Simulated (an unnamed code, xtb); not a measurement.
Two structures of C2H3BrLi−

Structure a: a singlet given by its coordinates. Structure b: a singlet given by its coordinates. Both are gas-phase species (loosely bound parts included), relaxed with PBE0-D3(BJ)/def2-SVPD.

a (Å):

```xyz
7

C    -0.2190    1.0498   -1.1248
C     0.2374    2.1893   -0.6817
Br    0.6243    3.8741   -1.8673
Li   -0.5039   -0.4465    0.3066
H    -0.7475   -1.6888    1.4486
H    -0.4184    0.9558   -2.2004
H     0.5122    2.5432    0.3111
```

Close contacts (Å): C1–C2 1.30, C1–Li4 2.09, C2–Br3 2.10, C1–H6 1.10, C2–H7 1.09, Li4–H5 1.70.

b (Å):

```yaml
atoms:
  - { symbol: C, position_ang: [-0.5512, 0.6099, -1.6889] }
  - { symbol: C, position_ang: [-0.1637, 1.7567, -1.7606] }
  - { symbol: Br, position_ang: [1.0391, 3.2906, 1.0916] }
  - { symbol: Li, position_ang: [0.1740, 1.0434, 0.7768] }
  - { symbol: H, position_ang: [-0.3373, -0.5867, 1.0495] }
  - { symbol: H, position_ang: [-0.8777, -0.4045, -1.5551] }
  - { symbol: H, position_ang: [0.2018, 2.7677, -1.7212] }
```

Close contacts (Å): C1–C2 1.21, C1–Li4 2.61, Br3–Li4 2.43, C1–H6 1.07, C2–H7 1.08, Li4–H5 1.73.

Question: Estimate E(b) − E(a) at the level CCSD(T)/def2-SVPD + ΔMP2/def2-TZVPPD.

Answer: Calculated at CCSD(T)/def2-SVPD + ΔMP2/def2-TZVPPD: E(b) − E(a) = −25.4 kcal/mol, so structure b lies lower.

The same difference at several levels:

| level | geometry | E(b) − E(a) (kcal/mol) | departure from the last row (kcal/mol) | job, with rough time for the two |
| --- | --- | --- | --- | --- |
| PBE0-D3(BJ)/def2-SVPD | PBE0-D3(BJ)/def2-SVPD | −21.1 | +4.3 | optimisation, 45 s |
| HF/def2-SVPD | PBE0-D3(BJ)/def2-SVPD | −35.9 | −10.6 | part of the CCSD(T) run |
| MP2/def2-SVPD | PBE0-D3(BJ)/def2-SVPD | −31.2 | −5.8 | part of the CCSD(T) run |
| CCSD(T)/def2-SVPD | PBE0-D3(BJ)/def2-SVPD | −28.0 | −2.6 | single point |
| CCSD(T)/def2-SVPD + ΔMP2/def2-TZVPPD | PBE0-D3(BJ)/def2-SVPD | −25.4 |  | single point, 24 s |

The levels shown agree on the order. The largest departure from CCSD(T)/def2-SVPD + ΔMP2/def2-TZVPPD is that of HF/def2-SVPD, 10.6 kcal/mol. Levels run at GFN2-xTB geometries aren't shown. The last row adds to CCSD(T) the change of the MP2 difference between the two basis sets, here +2.6 kcal/mol.

With harmonic frequencies from PBE0-D3(BJ)/def2-SVPD (ideal gas, rigid rotor, one conformer each, 298.15 K, 1 atm): the zero-point term adds −0.6 kcal/mol; ΔH is −25.6 and ΔG −26.7 kcal/mol.

The correlated steps freeze 11 core orbitals; the filled d shell of Br is correlated; the last core shell of Li is correlated, in a basis made for valence electrons. Programs: unnamed code; the last row on 2 threads of Arm Neoverse V2 on a shared host.
